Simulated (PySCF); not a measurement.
## Ionisation energy of Rn by level of theory

Rn [Rn] (1S) → Rn⁺ [Xe] 4f14 5d10 6s2 6p5 (2P), as a difference of total energies. Calculation: PySCF 2.14, in x2c-TZVPPall with one added diffuse shell each of s, p, d, f type (12s8p7d4f, 99 functions); the spin-free X2C one-electron Hamiltonian (Gaussian nucleus). Correlated levels: valence: [Xe] 4f14 5d10 frozen; valence and next inner shell: [Kr] 4d10 4f14 frozen. The calculations carry no spin-orbit coupling.

Question: Order these methods by the ionisation energy they give, lowest first.
A. MP2 (valence)
B. LDA
C. r2SCAN
D. PBE

Answer: A (11.522 eV), D (11.623 eV), C (11.676 eV), B (11.937 eV).

A first-order spin-orbit estimate (lowest level to lowest level, LS coupling) adds -1.121 eV.

Errors of the correlated levels include the incompleteness of this basis and the frozen core.

For comparison: 10.748 eV (measured; NIST Atomic Spectra Database, ionization energies).
